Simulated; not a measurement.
Consider the isomerisation: `C[C]1=[C](O)[AlH]1` → `C#C[O][AlH][CH3]`.

Gas-phase electronic energies from the program, PBE0-D4/def2-TZVP geometries. CBS: MP2 limit from def2 TZ/QZ plus the TZ coupled-cluster correction, frozen cores. Functionals use def2-TZVPP. One conformer a species, not always the lowest.

Question: Is it downhill or uphill in electronic energy at CCSD(T)/CBS, and by how much? (Best estimate.)

Answer: the program gave: Downhill: ΔE = -118.1 kJ/mol.

Question: What do these levels give: PBE-D4, r2SCAN-D4, PBE0-D4, PBE-QIDH, revPBE, HF/def2-TZVPP? (An estimate is asked.)

Answer: the program gave: PBE-D4 -91.1, r2SCAN-D4 -104.4, PBE0-D4 -93.9, PBE-QIDH -103.7, revPBE -98.8, HF/def2-TZVPP -149.7 kJ/mol.

Largest T1 diagnostic among the species: 0.014.

At CCSD(T), def2-SVP lies +8.2 kJ/mol from the extrapolated value and def2-TZVPP −0.2 kJ/mol. The D4 term adds +3.2 kJ/mol with B3LYP and +1.4 kJ/mol with PBE0; it sums over pairs of atoms, weighted by their polarisabilities, and B3LYP, whose exchange is more repulsive, gets the larger term.

B3LYP here is the variant with VWN-RPA as its local correlation; programs differ in this.

Wall times of runs on species here (10 atoms): PBE-D4/def2-TZVPP single point (2 runs), 3.6 to 4.4 s each; CCSD(T)/def2-TZVPP single point (2 runs), 9.4 to 9.8 min each. They ran on 2 threads of Arm Neoverse V1. The hosts were shared, so the times are rough. The program was a development build.
